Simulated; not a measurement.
Input (PBE0/def2-TZVPD):

Input:
```yaml
crystal:
  periodic: [false, false, false]
  atoms:
    - {symbol: Y, position_ang: [-0.00000000, -0.00000000, -0.38613944]}
    - {symbol: O, position_ang: [0.00000000, 0.00000000, 1.56699291]}
    - {symbol: H, position_ang: [0.00000000, 0.00000000, 2.52349477]}
basis:
  gaussian:
    orbitals: def2-TZVPD
hamiltonian:
  xc: {name: PBE0}
magnetization: {spin_polarized: true, initial_magnetization: 2}
```

End of the output:

```
integrals: 0.02 GiB planned
617 factors; their error is unknown
mean field: 0.28 GiB planned
mean field evaluation 1: about -3096.7521 eV, gradient 4.6e1 eV
mean field evaluation 2: about -3025.8832 eV, gradient 1.2e2 eV
mean field evaluation 4: about -3103.9359 eV, gradient 3.8e0 eV
mean field evaluation 8: about -3104.0258 eV, gradient 1.1e-1 eV
mean field evaluation 16: about -3104.0509 eV, gradient 9.7e-4 eV
mean field evaluation 32: about -3103.9869 eV, gradient 8.0e-1 eV
mean field -3104.05085251 eV, -114.0717648283 hartree, gradient 2.1e-5 eV, S^2 2.001708; 2 other end points of the search recorded, 0 dependent functions left out
reference -3104.05088566 eV, -114.0717660467 hartree; 11, 9 occupied and 78, 80 virtual orbitals, 617 factors
Total energy: -3104.05088566 eV, -114.0717660467 hartree
```

This state (charge 0, triplet) is run at the relaxed geometry of the species with charge 0 and multiplicity 1, and is a spin state other than that species' own.
